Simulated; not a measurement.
Results of a calculation; reference values are marked as such.
All-electron atom: the nobelium ion No2+ in [Rn] 5f12.25 6d1.75 (fractional occupations, a model configuration). Level of theory: scalar-relativistic Kohn-Sham, r2SCAN, spin-unpolarised, spherical densities, finite nucleus; meta-GGA in the generalised Kohn-Sham scheme; Fermi nuclear charge, rms radius 5.9 fm (estimated from 0.836 A^(1/3) + 0.57 fm) (a radial shooting solver on a logarithmic mesh with Libxc functionals).

Radial electron density D(r) = 4 pi r^2 rho(r):

| r (bohr) | D(r) (e/bohr) |
|---|---|
| 0.0004915 | 16.41 |
| 0.0006661 | 23.99 |
| 0.00091 | 34.83 |
| 0.001233 | 49.08 |
| 0.001685 | 67.93 |
| 0.002283 | 90.08 |
| 0.003119 | 114.8 |
| 0.004228 | 136.8 |
| 0.005776 | 151.1 |
| 0.007828 | 151.9 |
| 0.01069 | 140.7 |
| 0.01449 | 132.0 |
| 0.0198 | 146.7 |
| 0.02683 | 184.5 |
| 0.03666 | 207.2 |
| 0.04968 | 182.9 |
| 0.06788 | 165.1 |
| 0.09199 | 197.4 |
| 0.1257 | 183.6 |
| 0.1703 | 132.8 |
| 0.2327 | 151.5 |
| 0.3153 | 120.6 |
| 0.4274 | 60.86 |
| 0.5839 | 55.64 |
| 0.7913 | 40.59 |
| 1.081 | 22.46 |
| 1.465 | 12.04 |
| 2.002 | 4.408 |
| 2.713 | 1.137 |
| 3.706 | 0.2433 |
| 5.022 | 0.03684 |
| 6.861 | 0.002038 |

D(r) has 5 maxima, at r = 0.00683, 0.0364, 0.103, 0.248, 0.561 bohr, and minima at 0.0145, 0.0642, 0.179, 0.498 bohr, inside which lie 1.80, 10.70, 30.28, 63.24 electrons.

Cost: the calculation behind this took 0.16 s on one thread (processor not recorded).
